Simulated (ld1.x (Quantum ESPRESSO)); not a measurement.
boron (B): ultrasoft pseudisation with PBE, scalar-relativistic reference atom.

```json
{
  "Element": "boron (B)",
  "Generator": "ld1.x (Quantum ESPRESSO) 7.5",
  "Type": "ultrasoft",
  "Functional": "PBE",
  "Relativity": "scalar-relativistic",
  "Frozen core": "[He]",
  "Valence charge": "3",
  "Reference configuration": "2s2 2p0.75 (charge +0.25)",
  "Partial waves": "2s (bound): rcut 0.30, rcutus 0.40 bohr; 2s channel at 0.3 Ry: rcut 0.30, rcutus 0.40 bohr; 2p (bound): rcut 3.10, rcutus 3.30 bohr; 2p channel at 0.5 Ry: rcut 3.10, rcutus 3.30 bohr; 3d channel at 0.35 Ry: rcut 2.20, rcutus 3.05 bohr; 3d channel at 1.45 Ry: rcut 2.20, rcutus 3.05 bohr",
  "Local potential": "all-electron potential smoothed inside 1.00 bohr (lloc = -1)",
  "Core correction": "none",
  "Augmentation charge": "PSQ, inside the norm-conserving radii"
}
```

(1) Is a potential produced?

Results:

(1) No. ld1.x (Quantum ESPRESSO) 7.5 stopped with "run_pseudo: Errors in PS-KS equation": the pseudo-atom solver did not find the valence states with the expected number of nodes, which is the usual sign of a ghost state. The 2s radius of 0.40 bohr lies inside the outermost node of the all-electron wave at 0.46 bohr. Before that it printed "Warning: n=1, l=0 expected 0 nodes, found 1".

Run time: the calculation behind this lasted 0.42 s of wall time on one thread (processor not recorded).
